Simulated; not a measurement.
Consider the formal exchange of groups at a C–C bond: `N=CCF` + `F[SiH2][SiH3]` → `FC[SiH2][SiH2]F` + `C=N`.

Isolated molecules relaxed with PBE0-D4/def2-TZVP; ΔE leaves out vibrations. CCSD(T)/CBS is the MP2 limit (def2-TZVPP, def2-QZVPP) plus CCSD(T) − MP2 in def2-TZVPP, frozen cores. This one scheme is used for every species. DFT in def2-TZVPP. B3LYP here is the variant with VWN-RPA as its local correlation; programs differ in this. HSE06 is defined as in plane-wave codes. Each species was taken in one conformer, which may not be the lowest.

| level | ΔE (kcal/mol) | difference from CCSD(T)/CBS |
| --- | --- | --- |
| LDA (SPW92) | 6.2 | 3.5 |
| PBE-D4 | 3.2 | 0.5 |
| revPBE-D4 | 2.8 | 0.1 |
| BLYP-D4 | 2.1 | -0.6 |
| B97M-V | 4.4 | 1.7 |
| PBE0-D4 | 3.6 | 0.9 |
| B3LYP-D4 | 2.7 | 0.0 |
| r2SCANh-D4 | 4.0 | 1.3 |
| r2SCAN0-D4 | 4.1 | 1.4 |
| HSE06-D4 | 3.6 | 0.9 |
| BHLYP-D4 | 3.2 | 0.5 |
| CAM-B3LYP-D4 | 3.5 | 0.8 |
| ωB97X-V | 3.4 | 0.7 |
| ωB97M-V | 2.9 | 0.2 |
| B2PLYP | 3.3 | 0.6 |
| PBE-QIDH | 4.1 | 1.4 |
| PBE | 3.6 | 0.9 |
| revPBE | 2.8 | 0.1 |
| BLYP | 2.8 | 0.1 |
| r2SCAN | 4.1 | 1.4 |
| PBE0 | 4.0 | 1.3 |
| r2SCAN0 | 4.3 | 1.6 |
| HSE06 | 4.0 | 1.3 |
| BHLYP | 4.0 | 1.3 |
| CAM-B3LYP | 4.0 | 1.3 |
| LC-ωPBE | 3.7 | 1.0 |
| RPA@PBE/def2-TZVPP | 2.7 | 0.0 |
| MP2/def2-SVP | 5.6 | 2.9 |
| CCSD/def2-SVP | 5.5 | 2.8 |
| CCSD(T)/def2-SVP | 5.5 | 2.8 |
| HF/def2-TZVPP | 4.5 | 1.8 |
| MP2/def2-TZVPP | 3.3 | 0.6 |
| SCS-MP2/def2-TZVPP | 3.2 | 0.5 |
| CCSD/def2-TZVPP | 3.3 | 0.6 |
| HF/def2-QZVPP | 4.5 | 1.8 |
| MP2/def2-QZVPP | 2.9 | 0.2 |
| SCS-MP2/def2-QZVPP | 2.8 | 0.1 |
| HF/CBS(def2) | 4.5 | 1.8 |
| MP2/CBS(def2) | 2.7 | 0.0 |
| CCSD/CBS(def2) | 2.8 | 0.1 |
| CCSD(T)/CBS | 2.7 | 0 |

Largest T1 diagnostic among the species: 0.012.

In def2-TZVPP, CCSD(T) changes the Hartree–Fock value by −1.2 kcal/mol (the triples alone add −0.1 kcal/mol) and MP2 changes it by −1.2 kcal/mol. Leaving LDA and LC-ωPBE aside and taking each functional with its dispersion term where it has one, the values spread over 2.3 kcal/mol, from BLYP-D4 to B97M-V. LDA lies +2.6 kcal/mol from PBE without D4.

CCSD(T)/CBS has its own doubt, a few kJ/mol and more with outer-core shells, so smaller differences from it don't rank the levels.

Wall times of runs on species here (5 to 11 atoms): BLYP-D4/def2-TZVPP single point (4 runs), 0.9 to 3.6 s each; PBE-D4/def2-TZVPP single point (4 runs), 1.2 to 4.4 s each; B3LYP-D4/def2-TZVPP single point (4 runs), 0.95 to 8.5 s each; LC-wPBE/def2-TZVPP single point (2 runs), 2 to 4.4 s each; PBE0-D4/def2-TZVP relaxation (4 runs), 8.5 to 61 s each; PBE0-D4/def2-TZVP vibrational analysis (4 runs), 11 s to 3.8 min each. They ran on 2 to 4 threads of Arm Neoverse N1 or Arm Neoverse V2 (where recorded). Some hosts were shared, and the program was a development build.
